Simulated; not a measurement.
Input:

Input:
```yaml
crystal:
  periodic: [false, false, false]
  atoms:
    - {symbol: Sr, position_ang: [0.21449557, -0.11091325, -0.16384596]}
    - {symbol: F, position_ang: [-0.68239543, 1.67362700, -0.92907557]}
    - {symbol: F, position_ang: [-0.22325252, -1.20532662, 1.62086962]}
basis:
  gaussian:
    orbitals: def2-SVPD
total_charge: 1
magnetization: {spin_polarized: true, initial_magnetization: 1}
correlation: {method: ccsd_t, electrons: outside_noble_gas}
```

Problem. What final total energy does it print?

Solution. -229.23982 Eh (CCSD(T)/def2-SVPD). The basis has 72 functions.

This state (charge 1, doublet) is run at the relaxed geometry of the species with charge 0 and multiplicity 1.

The program cautions that the coupled-cluster amplitudes may be one of several solutions. The unrestricted Hartree-Fock reference it chose keeps the C2v symmetry and is a saddle point in the orbitals (-228.80950 Eh), not the lowest solution found (-228.84994 Eh). CCSD(T) on that lowest solution gives -229.23669 Eh.
